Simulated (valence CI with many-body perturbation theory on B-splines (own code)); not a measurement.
## Ds27+: one-electron terms

Calculated by valence CI with perturbative core correlation (CI+MBPT): five valence electrons over a frozen Dirac-Fock core [Xe] 4f14 5d10, a basis of 7 s, 7 p, 7 d, 7 f, 4 g, 2 h functions for each j, with the one-electron correlation potential Σ1 (screened to all orders), the two-electron term Σ2, the three-electron term Σ3, Breit, model QED; selected single and double excitations, second order for the rest, scaled by the run's own slope (own B-spline code, finite nucleus).

No measured spectrum was set against this ion. As an estimate, large intervals hold to a few tenths of a per cent, small ones and those within an open d or f shell to about a per cent. Among the levels kept, up to 960 cm⁻¹ of a level comes from second order outside the variational space, and about a tenth of that is noise between levels of different J, which matters for small intervals. The start configuration was taken from a lighter ion of the sequence.

These are the spectroscopic orbitals of the CI (the correlating ones are not listed), shaped by the core and the other valence electrons. h is the expectation value of the core's Dirac-Fock operator, without the valence repulsion; Σ1 is computed up to l = 3 at one energy for each symmetry, that of its lowest orbital but kept below the first core excitation, so for empty shells it is not the orbital's own correlation shift; Breit and QED include the response of the core.

| Orbital | h (hartree) | Σ1 (cm⁻¹) | Breit (cm⁻¹) | QED (cm⁻¹) | ⟨r⟩ (bohr) |
| --- | --- | --- | --- | --- | --- |
| 6s1/2 | -30.604 | -26862 | 6177 | 4963 | 0.8334 |
| 7s1/2 | -19.466 | -8834 | 3105 | 2464 | 1.311 |
| 8s1/2 | -13.533 | -4213 | 1695 | 1366 | 1.902 |
| 6p1/2 | -28.791 | -27919 | 9468 | 923 | 0.8590 |
| 7p1/2 | -18.505 | -9047 | 4697 | 456 | 1.357 |
| 8p1/2 | -12.969 | -4403 | 2596 | 261 | 1.961 |
| 6p3/2 | -25.845 | -22222 | 3488 | 928 | 0.9653 |
| 7p3/2 | -17.004 | -8018 | 1856 | 493 | 1.482 |
| 8p3/2 | -12.085 | -4036 | 1322 | 291 | 2.109 |
| 6d3/2 | -23.121 | -16932 | 2673 | -221 | 1.029 |
| 7d3/2 | -15.506 | -6954 | 1475 | -117 | 1.578 |
| 8d3/2 | -11.174 | -3734 | 902 | -69.9 | 2.234 |
| 6d5/2 | -22.623 | -15330 | 1616 | -50.7 | 1.055 |
| 7d5/2 | -15.238 | -6479 | 907 | -24.7 | 1.608 |
| 8d5/2 | -11.011 | -3520 | 580 | -14.2 | 2.268 |
| 5f5/2 | -31.273 | -24645 | 1034 | -800 | 0.6266 |
| 6f5/2 | -19.312 | -11471 | 621 | -285 | 1.147 |
| 5f7/2 | -30.977 | -23321 | -404 | -578 | 0.6356 |
| 6f7/2 | -19.174 | -11318 | 53.9 | -198 | 1.157 |
| 5g7/2 | -23.506 |  | -1164 | -343 | 0.7041 |
| 5g9/2 | -23.471 |  | -1667 | -294 | 0.7072 |

Among the shells of the start configuration 5f3 6s2, Σ1 is largest in size for 6s1/2, where it is 0.40 % of h.

Lowest root of each symmetry, sizes in configuration state functions:

```tsv
J	Parity	Roots	Reference	Variational	Second order	Change by selected CI (cm⁻¹)	Change by second order (cm⁻¹)
1/2	even	7	44	31997	896087	-11572	-49
3/2	even	13	82	31065	1734008	-13430	-198
5/2	even	18	106	29187	2374045	-13600	-421
7/2	even	20	113	27865	2644727	-10777	-463
9/2	even	20	107	28257	2775939	-12008	-498
11/2	even	16	87	28249	2681556	-10473	-359
13/2	even	13	64	28543	2368166	-10688	-364
15/2	even	11	43	30116	2123683	-11144	-286
17/2	even	7	25	30803	1670378	-11874	-172
19/2	even	4	10	30529	1213676	-11692	-59
21/2	even	2	3	24427	788786	-12188	-31
1/2	odd	6	49	31994	975978	-11237	-40
3/2	odd	12	94	31287	1923448	-19912	-276
5/2	odd	14	121	30993	2664137	-11875	-170
7/2	odd	14	132	29794	2826541	-10364	-289
9/2	odd	14	128	30715	3182043	-17339	-424
11/2	odd	13	111	29065	2897404	-16429	-593
13/2	odd	10	84	28413	2745402	-15873	-639
15/2	odd	8	62	30841	2226069	-11866	-250
17/2	odd	4	37	28355	1679235	-9506	-87
19/2	odd	2	20	24324	848593	-9528	-29
21/2	odd	2	9	19319	606690	-9392	-18
```

Time and hardware: the run behind this needed 23 min of wall time on one thread of Intel Xeon at 2.3 GHz. The host was shared with other jobs, which can slow a run.
